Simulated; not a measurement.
All-electron atom: Fr in [Rn] 7p1 (not the ground configuration). All-electron calculation, Dirac Kohn-Sham, PBE, spin-unpolarised, spherical densities, finite nucleus; open shells fill j = l - 1/2 first; Fermi nuclear charge, rms radius 5.6951 fm. Program: a radial shooting solver on a logarithmic mesh with Libxc functionals.

Normalised radial functions P(r) = r R(r) (large component), r in bohr:

r	5d5/2	7p1/2	7p3/2
0.001609	0.0000	0.0022	0.0004
0.002251	0.0001	0.0032	0.0008
0.003176	0.0003	0.0046	0.0014
0.00448	0.0007	0.0067	0.0026
0.006268	0.0019	0.0097	0.0046
0.008842	0.0047	0.0140	0.0078
0.01237	0.0115	0.0195	0.0125
0.01745	0.0273	0.0255	0.0189
0.02462	0.0613	0.0297	0.0253
0.03445	0.1247	0.0272	0.0277
0.0486	0.2296	0.0123	0.0201
0.068	0.3529	-0.0146	-0.0015
0.09592	0.4153	-0.0393	-0.0298
0.1353	0.2650	-0.0306	-0.0362
0.1893	-0.1440	0.0194	0.0009
0.2671	-0.5580	0.0588	0.0501
0.3737	-0.4641	0.0161	0.0350
0.5272	0.2521	-0.0721	-0.0471
0.7436	0.9813	-0.0694	-0.0803
1.041	1.0813	0.0504	0.0067
1.468	0.6606	0.1503	0.1252
2.054	0.2449	0.1004	0.1340
2.897	0.0491	-0.0832	-0.0003
4.087	0.0046	-0.2800	-0.1971
5.719	0.0002	-0.3913	-0.3516
8.067	0.0000	-0.3696	-0.3847
11.29	0.0000	-0.2087	-0.2464
15.92	0.0000	-0.0650	-0.0887
22.46	0.0000	-0.0094	-0.0154

5d5/2: eigenvalue -56.463 eV, 2 radial nodes at r = 0.171, 0.476 bohr, <r> = 1.05 bohr, 90 % of the charge inside 1.55 bohr. 7p1/2: eigenvalue -1.320 eV, 5 radial nodes at r = 0.0574, 0.169, 0.398, 0.921, 2.52 bohr, <r> = 7.49 bohr, 90 % of the charge inside 11.0 bohr. 7p3/2 (empty): eigenvalue -1.103 eV, 5 radial nodes at r = 0.0667, 0.188, 0.438, 1.02, 2.90 bohr, <r> = 8.26 bohr, 90 % of the charge inside 12.1 bohr.

Cost: the run behind this took 0.25 s (wall time) on one thread of Arm Neoverse N1. The host was shared, so the time is rough.
